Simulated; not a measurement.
These are the eigenvalues of the occupied orbitals of an atom or ion with whole-number occupations (hartree). All-electron calculation, scalar-relativistic Kohn-Sham, TASK exchange with Perdew-Wang LDA correlation, spin-unpolarised, spherical densities, finite nucleus; meta-GGA in the generalised Kohn-Sham scheme; Fermi nuclear charge, rms radius of each element as measured or else 0.836 A^(1/3) + 0.57 fm. Program: a radial shooting solver on a logarithmic mesh with Libxc functionals.

1s: -7610.824
2s: -1573.050
2p: -1157.554
3s: -425.5159
3p: -314.9548
3d: -251.4928
4s: -123.8532
4p: -88.03754
4d: -63.85075
4f: -41.88824
5s: -33.34202
5p: -21.32514
5d: -12.37497
6s: -6.69983
5f: -4.20764
6p: -3.29341
6d: -0.84034
7s: -0.74087
7p: -0.15720

Which element is it, and in what charge state? The configuration may be excited.

Answer. Z = 115, moscovium, charge 0: Mc in [Rn] 5f14 6d10 7s2 7p3. The list shows which subshells hold electrons but not how many an open one holds; the 1s level, -7610.8 hartree, gives Z - s = 123.4 by -(Z - s)^2/2, which with screening and relativity narrows Z to a few neighbours, and the depths of the outer levels then fix element, charge and occupations together.

Time and hardware: the calculation behind this took 0.2 s of wall time on one thread (processor not recorded).
